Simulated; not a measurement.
All-electron atom: Zn4+ in [Ar] 3d6 4p2 (not the ground configuration). Method: scalar-relativistic Kohn-Sham, PBE, spin-polarised, spherical densities, point nucleus; open shells are filled with parallel spins first; computed with a radial shooting solver on a logarithmic mesh with Libxc functionals.

X-ray form factor f0, the Fourier transform of the density (f0(0) = 26):

| sin(theta)/lambda (1/angstrom) | f0 (electrons) |
|---|---|
| 0.05 | 25.700 |
| 0.1 | 24.865 |
| 0.15 | 23.657 |
| 0.2 | 22.260 |
| 0.25 | 20.816 |
| 0.3 | 19.403 |
| 0.4 | 16.762 |
| 0.5 | 14.386 |
| 0.6 | 12.311 |
| 0.8 | 9.248 |
| 1 | 7.476 |
| 1.25 | 6.276 |
| 1.5 | 5.482 |
| 2 | 4.092 |

Cost: the calculation behind this took 0.14 s of wall time on one thread (processor not recorded).
